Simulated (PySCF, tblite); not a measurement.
Species: C6H6NOP.
Atom-mapped SMILES: `[CH3:1][C:2](=[O:3])[c:4]1[n:5][cH:6][cH:7][cH:8][p:9]1` (hydrogens: H10, H11, H12 on C1; H13 on C6; H14 on C7; H15 on C8)

Geometry (GFN2-xTB, Å), atoms numbered from 1 in this order:
```xyz
15
C6H6NOP angstrom
C      2.611   -0.261   -0.550
C      1.718   -0.270    0.651
O      2.099   -0.426    1.791
C      0.269   -0.072    0.411
N     -0.160    0.098   -0.822
C     -1.433    0.279   -1.098
C     -2.460    0.312   -0.157
C     -2.227    0.154    1.192
P     -0.658   -0.104    1.911
H      2.501    0.689   -1.067
H      2.292   -1.042   -1.236
H      3.645   -0.415   -0.257
H     -1.656    0.406   -2.150
H     -3.471    0.468   -0.508
H     -3.074    0.191    1.867
```

Theory: wB97X-D/def2-SVPD in PySCF (dipole) on a GFN2-xTB geometry, gas phase.

Masses are those of the commonest isotopes; rigid-rotor values at the optimised geometry. The values belong to one conformer with, in the numbering `[CH3:1][C:2](=[O:3])[c:4]1[n:5][cH:6][cH:7][cH:8][p:9]1`, C1–C2–C4–N5 0°.

Give the principal moments of inertia and the rotational constants in MHz.

Ia = 186.10, Ib = 416.42, Ic = 599.42 u·Å²; 505379 MHz·u·Å²/I gives A = 2716, B = 1214, C = 843.1 MHz.

Classify the top.

An asymmetric top; Ray's κ = -0.604.

What does the inertial defect say?

Not planar: Δ = Ic − Ia − Ib = -3.10 u·Å². For a rigid frame Δ = −2 Σ m c², so Σ m c² = 1.55 u·Å² lies off the ab plane, practically all of it from hydrogen. The atom farthest from that plane is 0.88 Å away.

Which types of transition are allowed, and where do some lines up to J = 2 fall?

The dipole components are |μa| = 3.14 D, |μb| = 2.32 D, |μc| = 0.00 D; the mirror of this Cs structure is the ab plane, so μc vanishes by symmetry and there are no c-type lines. The squared components, which scale the intensities, stand as 1.00 : 0.55 (a : b). Some lines, for components of 0.1 D or more:

```tsv
type	branch	J(Ka,Kc)	MHz	lower level (cm⁻¹)
a	Q	1(1,0) ← 1(1,1)	371	0.119
a	Q	2(1,1) ← 2(1,2)	1112	0.244
b	Q	1(1,0) ← 1(0,1)	1873	0.069
a	R	1(0,1) ← 0(0,0)	2057	0.000
b	Q	2(1,1) ← 2(0,2)	2304	0.204
b	R	2(0,2) ← 1(1,1)	2551	0.119
b	R	1(1,1) ← 0(0,0)	3559	0.000
a	R	2(1,2) ← 1(1,1)	3743	0.119
a	R	2(0,2) ← 1(0,1)	4053	0.069
a	R	2(1,1) ← 1(1,0)	4484	0.131
b	Q	2(2,0) ← 2(1,1)	4567	0.281
b	R	2(1,2) ← 1(0,1)	5245	0.069
b	Q	2(2,1) ← 2(1,2)	5618	0.244
b	R	2(2,1) ← 1(1,0)	8990	0.131
b	R	2(2,0) ← 1(1,1)	9421	0.119
```

Estimate the classical rotational partition function at 25 K, 50 K and 200 K.

Point group Cs, symmetry number σ = 1; q = (√π/σ)·√((kT/h)³/(ABC)), k/h = 20836.6 MHz/K: 12600 at 25 K, 35800 at 50 K, 286000 at 200 K.

Its GFN2-xTB frequencies are all real (lowest 37 cm⁻¹). Constants of a rigid frame at the computed geometry: no zero-point averaging, no centrifugal distortion. A rigid rotor knows nothing of internal rotation, which can split or shift real lines. Quadrupole hyperfine structure (14N) is left out.

One of the runs behind this, the TDDFT wB97X-D/def2-SVPD run (15 atoms in its input), took 2.6 min on one thread (processor not recorded).
